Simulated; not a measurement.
Np II, configuration [Hg] 5f4 6p5 6d1 7s1 7d1 (not the ground configuration).

All-electron calculation, scalar-relativistic Kohn-Sham, PBE, spin-polarised, spherical densities, finite nucleus; open shells are filled with parallel spins first (spin-orbit coupling, left out, can overturn this in heavy ions); Fermi nuclear charge, rms radius 5.7436 fm. Program: a radial shooting solver on a logarithmic mesh with Libxc functionals.

Energy parts (Ry):
part                        energy
total                  -57494.2524
kinetic                 67828.6644
electron-nucleus      -145637.8268
Hartree                 21276.2049
exchange-correlation     -961.2950

Orbitals (lengths in bohr, moments of r in powers of bohr):
orbital	occ.	eigenvalue (Ry)	<r^4>	<r^2>
1s up	1	-8749.139	1.850e-07	0.0002540
1s down	1	-8749.135	1.850e-07	0.0002540
2s up	1	-1643.722	0.00002520	0.003789
2s down	1	-1643.718	0.00002520	0.003789
2p up	3	-1361.641	0.00002316	0.003405
2p down	3	-1361.637	0.00002316	0.003405
3s up	1	-417.3291	0.0008881	0.02426
3s down	1	-417.2975	0.0008880	0.02426
3p up	3	-339.1848	0.001067	0.02611
3p down	3	-339.1517	0.001067	0.02611
3d up	5	-272.2613	0.0008248	0.02176
3d down	5	-272.2345	0.0008246	0.02176
4s up	1	-107.8263	0.01785	0.1117
4s down	1	-107.8025	0.01785	0.1118
4p up	3	-82.29247	0.02489	0.1307
4p down	3	-82.27186	0.02489	0.1307
4d up	5	-56.90390	0.03121	0.1425
4d down	5	-56.88118	0.03117	0.1425
4f up	7	-30.14073	0.03541	0.1411
4f down	7	-30.10731	0.03531	0.1410
5s up	1	-24.92257	0.3190	0.4773
5s down	1	-24.81423	0.3165	0.4756
5p up	3	-16.99825	0.5276	0.6082
5p down	3	-16.85779	0.5217	0.6050
5d up	5	-8.73132	1.076	0.8447
5d down	5	-8.55178	1.057	0.8375
6s up	1	-4.70125	7.329	2.270
6s down	1	-4.44938	7.392	2.275
6p up	3	-2.75593	16.80	3.387
6p down	2	-2.51552	17.44	3.437
5f up	4	-1.33924	9.470	2.165
5f down	0	-1.10788	9.970	2.189
7s up	1	-0.97827	229.4	12.60
6d up	1	-0.97467	89.99	7.479
7s down	0	-0.82050	222.9	12.61
6d down	0	-0.78223	97.93	7.855
7d up	1	-0.27940	4458	56.10

The highest occupied level is 7d up at -3.801 eV. The configuration is held as typed, so some empty levels lie below it. The spin density at the nucleus is 228.8 e/bohr^3 (1s -0.8, 2s -0.9, 3s -8.8, 4s 10.0, 5s -40.1, 6s 1.5, 7s 267.8).

The calculation behind this took 0.48 s of wall time on one thread (processor not recorded).
